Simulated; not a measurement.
Geometry optimisation, DFT PBE, scalar-relativistic, plane waves, PAW.

Input file:

```yaml
crystal:
  lattice:
    - [7.67918, 0.0, 0.0]
    - [0.0, 15.358359, 0.0]
    - [0.0, 0.0, 19.2555]
  atoms:
    - { symbol: H, position: [0.40939201, 0.0, 0.05193321] }
    - { symbol: H, position: [0.09060797, 0.0, 0.05193321] }
    - { symbol: H, position: [0.90939198, 0.0, 0.05193321] }
    - { symbol: H, position: [0.59060795, 0.0, 0.05193321] }
    - { symbol: H, position: [0.40939201, 0.25, 0.05193321] }
    - { symbol: H, position: [0.09060797, 0.25, 0.05193321] }
    - { symbol: H, position: [0.90939198, 0.25, 0.05193321] }
    - { symbol: H, position: [0.59060795, 0.25, 0.05193321] }
    - { symbol: H, position: [0.40939201, 0.50000001, 0.05193321] }
    - { symbol: H, position: [0.09060797, 0.50000001, 0.05193321] }
    - { symbol: H, position: [0.90939198, 0.50000001, 0.05193321] }
    - { symbol: H, position: [0.59060795, 0.50000001, 0.05193321] }
    - { symbol: H, position: [0.40939201, 0.75000001, 0.05193321] }
    - { symbol: H, position: [0.09060797, 0.75000001, 0.05193321] }
    - { symbol: H, position: [0.90939198, 0.75000001, 0.05193321] }
    - { symbol: H, position: [0.59060795, 0.75000001, 0.05193321] }
    - { symbol: Si, position: [0.24999999, 0.0, 0.09688141] }
    - { symbol: Si, position: [0.74999997, 0.0, 0.09688141] }
    - { symbol: Si, position: [0.24999999, 0.25, 0.09688141] }
    - { symbol: Si, position: [0.74999997, 0.25, 0.09688141] }
    - { symbol: Si, position: [0.24999999, 0.50000001, 0.09688141] }
    - { symbol: Si, position: [0.74999997, 0.50000001, 0.09688141] }
    - { symbol: Si, position: [0.24999999, 0.75000001, 0.09688141] }
    - { symbol: Si, position: [0.74999997, 0.75000001, 0.09688141] }
    - { symbol: Si, position: [0.24999999, 0.125, 0.16738075] }
    - { symbol: Si, position: [0.74999997, 0.125, 0.16738075] }
    - { symbol: Si, position: [0.24999999, 0.37500001, 0.16738075] }
    - { symbol: Si, position: [0.74999997, 0.37500001, 0.16738075] }
    - { symbol: Si, position: [0.24999999, 0.62500001, 0.16738075] }
    - { symbol: Si, position: [0.74999997, 0.62500001, 0.16738075] }
    - { symbol: Si, position: [0.24999999, 0.87500002, 0.16738075] }
    - { symbol: Si, position: [0.74999997, 0.87500002, 0.16738075] }
    - { symbol: Si, position: [0.0, 0.125, 0.23788009] }
    - { symbol: Si, position: [0.49999998, 0.125, 0.23788009] }
    - { symbol: Si, position: [0.0, 0.37500001, 0.23788009] }
    - { symbol: Si, position: [0.49999998, 0.37500001, 0.23788009] }
    - { symbol: Si, position: [0.0, 0.62500001, 0.23788009] }
    - { symbol: Si, position: [0.49999998, 0.62500001, 0.23788009] }
    - { symbol: Si, position: [0.0, 0.87500002, 0.23788009] }
    - { symbol: Si, position: [0.49999998, 0.87500002, 0.23788009] }
    - { symbol: Si, position: [0.0, 0.0, 0.30837942] }
    - { symbol: Si, position: [0.49999998, 0.0, 0.30837942] }
    - { symbol: Si, position: [0.0, 0.25, 0.30837942] }
    - { symbol: Si, position: [0.49999998, 0.25, 0.30837942] }
    - { symbol: Si, position: [0.0, 0.50000001, 0.30837942] }
    - { symbol: Si, position: [0.49999998, 0.50000001, 0.30837942] }
    - { symbol: Si, position: [0.0, 0.75000001, 0.30837942] }
    - { symbol: Si, position: [0.49999998, 0.75000001, 0.30837942] }
    - { symbol: Si, position: [0.24999999, 0.04845345, 0.37680143] }
    - { symbol: Si, position: [0.74999997, 0.04845345, 0.37680143] }
    - { symbol: Si, position: [0.24999999, 0.20154656, 0.35810548] }
    - { symbol: Si, position: [0.74999997, 0.20154656, 0.35810548] }
    - { symbol: Si, position: [0.24999999, 0.54845346, 0.37680143] }
    - { symbol: Si, position: [0.74999997, 0.54845346, 0.37680143] }
    - { symbol: Si, position: [0.24999999, 0.70154657, 0.35810548] }
    - { symbol: Si, position: [0.74999997, 0.70154657, 0.35810548] }
    - { symbol: Ge, position: [0.08333333, 0.59948449, 0.47131988] }
    - { symbol: H, position: [0.41666665, 0.59948449, 0.36070214] }
    - { symbol: H, position: [0.21832029, 0.66470923, 0.50816598] }
    - { symbol: H, position: [-0.09714388, 0.62530366, 0.50816598] }
    - { symbol: H, position: [0.08333333, 0.59948449, 0.56116434] }
basis:
  ecutwfc: 420.0
kpoints:
  mp_grid: { grid: [2, 1, 1] }
hamiltonian:
  xc: pbe
  pseudopotentials: { kind: paw, paw: { folder: soft_1 } }
scf:
  occupations: { method: gaussian, width: 0.05 }
  lower_state_search: "off"
relax:
  f_tol: 0.03
  max_steps: 60
  adjacent_minimum: "off"
  constraints:
    - { sites: [0, 1, 2, 3, 4, 5, 6, 7, 8, 9, 10, 11, 12, 13, 14, 15, 16, 17, 18, 19, 20, 21, 22, 23] }
```

Launched with:

```bash
$ dft run input.yaml --threads 4 --pin off --max-ram 10240MiB --backend cpu --events-out ev --progress --plain --runs-dir out
```

Question: Where does it end, and by what steps?

Answer: The forces met the threshold. Limits of this set-up: coarse k mesh, thin slab, slab without dipole correction, no dispersion correction for a molecule that may bind weakly, a typed lattice constant that wasn't relaxed here. After 33 steps the energy has fallen by 7.264 eV; H61 moved furthest, 3.85 Å. Parted: Si53–H58 (1.53 → 3.30 Å). Joined: Si55–H58 (2.02 → 1.50 Å).

```json
{"step": "0", "energy less start (eV)": "0.0000", "largest force component (eV/Å)": "2.953", "accepted": "yes"}
{"step": "2", "energy less start (eV)": "-2.7585", "largest force component (eV/Å)": "1.125", "accepted": "yes"}
{"step": "4", "energy less start (eV)": "-3.9732", "largest force component (eV/Å)": "0.340", "accepted": "yes"}
{"step": "6", "energy less start (eV)": "-4.2547", "largest force component (eV/Å)": "0.292", "accepted": "yes"}
{"step": "8", "energy less start (eV)": "-4.3883", "largest force component (eV/Å)": "0.122", "accepted": "yes"}
{"step": "10", "energy less start (eV)": "-4.4756", "largest force component (eV/Å)": "0.078", "accepted": "yes"}
{"step": "12", "energy less start (eV)": "-4.5570", "largest force component (eV/Å)": "0.132", "accepted": "yes"}
{"step": "14", "energy less start (eV)": "-4.6966", "largest force component (eV/Å)": "0.475", "accepted": "yes"}
{"step": "16", "energy less start (eV)": "-5.3216", "largest force component (eV/Å)": "0.859", "accepted": "yes"}
{"step": "18", "energy less start (eV)": "-5.9413", "largest force component (eV/Å)": "0.796", "accepted": "yes"}
{"step": "20", "energy less start (eV)": "-6.4604", "largest force component (eV/Å)": "0.640", "accepted": "yes"}
{"step": "22", "energy less start (eV)": "-6.8577", "largest force component (eV/Å)": "0.450", "accepted": "yes"}
{"step": "24", "energy less start (eV)": "-7.0976", "largest force component (eV/Å)": "0.355", "accepted": "yes"}
{"step": "26", "energy less start (eV)": "-7.2068", "largest force component (eV/Å)": "0.135", "accepted": "yes"}
{"step": "28", "energy less start (eV)": "-7.2410", "largest force component (eV/Å)": "0.149", "accepted": "yes"}
{"step": "30", "energy less start (eV)": "-7.2589", "largest force component (eV/Å)": "0.166", "accepted": "yes"}
{"step": "32", "energy less start (eV)": "-7.2640", "largest force component (eV/Å)": "0.045", "accepted": "yes"}
{"step": "33", "energy less start (eV)": "-7.2644", "largest force component (eV/Å)": "0.012", "accepted": "yes"}
```

```xyz
61
Lattice="7.6792 0.0000 0.0000 0.0000 15.3584 0.0000 0.0000 0.0000 19.2555" Properties=species:S:1:pos:R:3
H 3.144 0.000 1.000
H 0.696 0.000 1.000
H 6.983 0.000 1.000
H 4.535 0.000 1.000
H 3.144 3.840 1.000
H 0.696 3.840 1.000
H 6.983 3.840 1.000
H 4.535 3.840 1.000
H 3.144 7.679 1.000
H 0.696 7.679 1.000
H 6.983 7.679 1.000
H 4.535 7.679 1.000
H 3.144 11.519 1.000
H 0.696 11.519 1.000
H 6.983 11.519 1.000
H 4.535 11.519 1.000
Si 1.920 0.000 1.865
Si 5.759 0.000 1.865
Si 1.920 3.840 1.865
Si 5.759 3.840 1.865
Si 1.920 7.679 1.865
Si 5.759 7.679 1.865
Si 1.920 11.519 1.865
Si 5.759 11.519 1.865
Si 1.920 1.923 3.164
Si 5.759 1.923 3.164
Si 1.920 5.758 3.281
Si 5.760 5.753 3.273
Si 1.920 9.602 3.145
Si 5.761 9.596 3.172
Si 1.920 13.437 3.283
Si 5.760 13.433 3.286
Si 0.000 1.857 4.485
Si 3.840 1.857 4.486
Si -0.004 5.782 4.689
Si 3.844 5.781 4.689
Si 0.013 9.563 4.478
Si 3.828 9.562 4.474
Si 0.002 13.455 4.701
Si 3.838 13.455 4.700
Si 0.001 0.084 6.019
Si 3.839 0.083 6.020
Si -0.002 3.765 5.968
Si 3.842 3.765 5.968
Si -0.050 7.776 5.993
Si 3.892 7.777 5.990
Si 0.054 11.423 5.956
Si 3.788 11.421 5.951
Si 1.920 0.479 7.378
Si 5.760 0.472 7.379
Si 1.920 2.661 6.653
Si 5.760 2.653 6.652
Si 1.922 8.302 7.184
Si 5.759 8.226 7.395
Si 1.922 10.714 7.208
Si 5.761 10.427 6.682
Ge 1.935 7.446 9.423
H 1.928 11.279 8.599
H 3.147 7.979 10.210
H 0.644 7.834 10.168
H 2.024 5.905 9.377
```

Whether the end is a true minimum wasn't checked by a vibrational analysis.

The run took 5.1 min on 4 threads of Arm Neoverse V2, on a shared host, peak memory 3.8 GiB.
